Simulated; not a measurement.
Species: Po V. Configuration: [Kr] 4d10 4f14 5s2 5p5 5d10 6s2 6p1 (not the ground configuration). Method: scalar-relativistic Kohn-Sham, BP86, spin-polarised, spherical densities, point nucleus; open shells are filled with parallel spins first (spin-orbit coupling, left out, can overturn this in heavy ions); computed with a radial shooting solver on a logarithmic mesh with Libxc functionals.

Unscreened Slater integrals over Kohn-Sham orbitals (hartree). They are taken over the spin-up orbitals.

F0(6p,6p): 0.41105
F2(6p,6p): 0.22781
F0(6p,6s): 0.44310
G1(6p,6s): 0.28321
F0(6p,5d): 0.49558
F2(6p,5d): 0.17201
G1(6p,5d): 0.061031
G3(6p,5d): 0.055442
F0(6p,5p): 0.51000
F2(6p,5p): 0.14071
G0(6p,5p): 0.025212
G2(6p,5p): 0.034715
F0(6s,6s): 0.48905
F0(6s,5d): 0.57200
G2(6s,5d): 0.11410
F0(6s,5p): 0.59362
G1(6s,5p): 0.050936
F0(5d,5d): 0.79694
F2(5d,5d): 0.42160
F4(5d,5d): 0.28439
F0(5d,5p): 0.87444
F2(5d,5p): 0.45050
G1(5d,5p): 0.55450
G3(5d,5p): 0.34749
F0(5p,5p): 0.98593
F2(5p,5p): 0.53308

Derived for the open shells (J is the average intra-shell exchange parameter used in DFT+U). 5p: J = F2/5 = 0.1066 hartree. 6p: J = F2/5 = 0.04556 hartree.

Cost: the run behind this took 0.43 s (wall time) on one thread (processor not recorded).
